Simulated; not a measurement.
Consider the formal exchange of groups at a Ge–O bond: `CC#C[O][GeH3]` + `COC1CO1` → `[GeH3][O]C1CO1` + `CC#COC`.

Calculated with an electronic-structure code (gas phase, PBE0-D4/def2-TZVP geometries, no zero-point term in ΔE). CCSD(T)/CBS adds triple-zeta CCSD(T) − MP2 to the extrapolated MP2 energy (def2 sets, frozen cores). Functionals use def2-TZVPP. B3LYP here is the variant with VWN-RPA as its local correlation; programs differ in this. For Ge outer-core shells are correlated without core-valence functions, which leaves a few kJ/mol of doubt a bond. Scalar relativity is left out up to krypton. One conformer a species, not always the lowest.

```csv
level,ΔE (eV)
ωB97X-V,0.20
B3LYP,0.20
```

(1) What does CCSD(T)/CBS give? (An estimate is asked.)

Largest T1 diagnostic among the species: 0.012.

Results:

(1) The program gave: +0.19 eV. The listed levels differ from it by 0.01, 0.01 eV.

CCSD(T)/CBS has its own doubt, a few kJ/mol and more with outer-core shells, so smaller differences from it don't rank the levels.

Wall times of runs on species here (11 atoms): PBE0-D4/def2-TZVPP single point (4 runs), 2 to 3.4 s each; CCSD(T)/def2-TZVPP single point (4 runs), 1.9 to 4.5 min each. They ran on 4 threads of various Arm Neoverse processors. The hosts were shared with other jobs. The program was a development build.
